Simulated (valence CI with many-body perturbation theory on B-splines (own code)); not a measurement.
From CI to CI+MBPT in At XXXV

Computed by configuration interaction combined with many-body perturbation theory (CI+MBPT): five valence electrons over a frozen Dirac-Fock core [Kr] 4d10, radial functions for each j: 7 s, 7 p, 7 d, 7 f, 4 g, 2 h, with the one-electron correlation potential Σ1, the two-electron term Σ2, the three-electron term Σ3, Breit, model QED; selected CI, second order for the rest, scaled by the run's own slope (own B-spline code, finite nucleus).

The last digits are not significant, and no measured levels were compared; by estimate large intervals hold to a few tenths of a per cent, small ones and those within an open d or f shell to about a per cent. Core correlation moves these levels by up to 6700 cm⁻¹, and in measured spectra 5 to 20 % of such shifts remained as error; rates that hang on mixing are uncertain with them. Among the levels kept, up to 670 cm⁻¹ of a level comes from second order outside the variational space, and about a tenth of that is noise between levels of different J, which matters for small intervals. Only levels of the ground parity were solved; by the run's estimate the other parity begins above the list, which can be wrong where configurations are misplaced.

Each rung adds one term. CI alone is the Dirac-Coulomb CI over the frozen core; QED comes last and gives the full result, which names the levels. Energies are above (4f5/2^5) J=5/2 on the same rung, in eV.

Levels are named by their leading jj configuration (3d3/2^4 stands for four electrons in 3d with j = 3/2), which in mixed levels can hold well under half, so a name can repeat and another be missing. Letters in brackets count levels of one name in rising energy.

```tsv
Level	CI alone	+ Σ1	+ Σ2	+ Σ3	+ Breit	Full
(4f5/2^4 4f7/2) J=7/2 [a]	4.966	5.063	5.311	5.347	5.019	5.049
(4f5/2^4 4f7/2) J=5/2	6.509	6.598	6.766	6.770	6.508	6.535
(4f5/2^4 4f7/2) J=3/2 [a]	7.038	7.133	7.310	7.331	7.063	7.092
(4f5/2^4 4f7/2) J=1/2	7.921	8.032	8.205	8.206	7.878	7.911
(4f5/2^4 4f7/2) J=9/2 [a]	8.265	8.401	8.705	8.741	8.191	8.232
(4f5/2^4 4f7/2) J=15/2	10.312	10.411	10.620	10.560	9.818	9.845
(4f5/2^4 4f7/2) J=11/2 [a]	10.150	10.288	10.541	10.560	9.921	9.961
(4f5/2^4 4f7/2) J=7/2 [b]	10.280	10.422	10.652	10.687	10.202	10.244
(4f5/2^4 4f7/2) J=13/2	11.187	11.318	11.519	11.502	10.780	10.817
(4f5/2^4 4f7/2) J=9/2 [b]	12.661	12.812	12.955	13.000	12.414	12.457
(4f5/2^3 4f7/2^2) J=5/2 [a]	13.618	13.797	14.042	14.092	13.595	13.647
(4f5/2^4 4f7/2) J=11/2 [b]	14.640	14.809	14.966	15.043	14.338	14.385
(4f5/2^3 4f7/2^2) J=9/2 [a]	14.886	15.060	15.402	15.403	14.812	14.862
(4f5/2^3 4f7/2^2) J=15/2 [a]	15.225	15.430	15.911	15.915	14.892	14.952
(4f5/2^3 4f7/2^2) J=5/2 [b]	15.147	15.308	15.451	15.492	15.050	15.096
(4f5/2^3 4f7/2^2) J=3/2 [a]	15.016	15.212	15.662	15.703	15.158	15.215
(4f5/2^3 4f7/2^2) J=11/2 [a]	15.749	15.939	16.228	16.258	15.514	15.569
(4f5/2^3 4f7/2^2) J=13/2 [a]	15.851	16.052	16.392	16.410	15.518	15.577
(4f5/2^3 4f7/2^2) J=1/2	16.617	16.795	17.195	17.145	16.690	16.741
(4f5/2^4 4f7/2) J=3/2 [b]	17.289	17.445	17.212	17.378	16.958	16.999
(4f5/2^3 4f7/2^2) J=17/2 [a]	17.497	17.695	18.089	18.090	16.973	17.030
(4f5/2^3 4f7/2^2) J=7/2 [a]	17.151	17.360	17.703	17.725	17.063	17.122
(4f5/2^3 4f7/2^2) J=7/2 [b]	18.272	18.443	18.588	18.609	18.066	18.114
(4f5/2^3 4f7/2^2) J=9/2 [b]	19.102	19.314	19.657	19.673	18.907	18.967
(4f5/2^3 4f7/2^2) J=15/2 [b]	19.467	19.679	19.981	19.963	18.916	18.976
(4f5/2^3 4f7/2^2) J=9/2 [c]	19.345	19.538	19.618	19.632	18.974	19.027
(4f5/2^3 4f7/2^2) J=19/2	19.976	20.191	20.549	20.555	19.202	19.262
(4f5/2^3 4f7/2^2) J=11/2 [b]	19.975	20.188	20.457	20.464	19.609	19.669
(4f5/2^3 4f7/2^2) J=21/2	20.760	20.972	21.293	21.311	19.812	19.871
(4f5/2^3 4f7/2^2) J=5/2 [c]	20.199	20.409	20.489	20.553	20.033	20.087
(4f5/2^3 4f7/2^2) J=13/2 [b]	20.485	20.701	21.048	21.010	20.050	20.110
```

**Question.** How does the ionisation energy move along the ladder, and which term matters most?

**Answer.** CI alone 1352.5, + Σ1 1356.1, + Σ2 1369.0, + Σ3 1369.0, + Breit 1368.5, + QED 1368.6 eV. The largest step is Σ2, 12.9 eV. NIST lists 1380 ± 70 eV (theoretical).

Time and hardware: the calculation behind this took 8.6 min of wall time on one thread of Intel Xeon at 2.3 GHz. The host was shared with other jobs, which can slow a run.
